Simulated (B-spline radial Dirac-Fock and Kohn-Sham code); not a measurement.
X-ray emission lines of Mt¹³⁺

System: meitnerium as Mt¹³⁺, configuration [Rn] 5f10 (tabulated as the ground configuration, which this calculation does not bear out).

The computed values come from a radial finite-basis atomic code: Dirac-Fock ΔSCF + Breit + QED. A line energy is the difference of two single-hole energies; the list is a selection of electric-dipole transitions between resolved j subshells. Correlation and solid-state effects are left out.

```
        line  energy (keV)  wavelength (Å)
        K-P3       177.313        0.069924
        K-P2       177.266        0.069942
        K-O3       176.902        0.070087
        K-O2       176.725        0.070157
 Kβ2' (K-N3)       175.444        0.070669
Kβ2'' (K-N2)       174.813        0.070924
  Kβ1 (K-M3)       170.429        0.072748
  Kβ3 (K-M2)       168.210        0.073708
  Kα1 (K-L3)       151.768        0.081693
  Kα2 (K-L2)       142.594        0.086949
       L1-P3        35.786         0.34646
       L1-P2        35.739         0.34692
 Lγ4 (L1-O3)        35.374         0.35049
       L1-O2        35.198         0.35225
       L2-P1        34.628         0.35804
 Lγ6 (L2-O4)        34.466         0.35973
       L2-O1        34.024         0.36440
 Lγ3 (L1-N3)        33.917         0.36556
 Lγ2 (L1-N2)        33.286         0.37248
 Lγ1 (L2-N4)        33.218         0.37324
 Lγ5 (L2-N1)        31.980         0.38769
 Lβ3 (L1-M3)        28.902         0.42898
 Lβ1 (L2-M4)        28.592         0.43363
 Lβ4 (L1-M2)        26.682         0.46467
       L3-P1        25.454         0.48709
 Lβ5 (L3-O5)        25.318         0.48970
       L3-O4        25.292         0.49021
  Lη (L2-M1)        25.117         0.49363
 Lβ7 (L3-O1)        24.850         0.49893
 Lβ2 (L3-N5)        24.149         0.51341
```
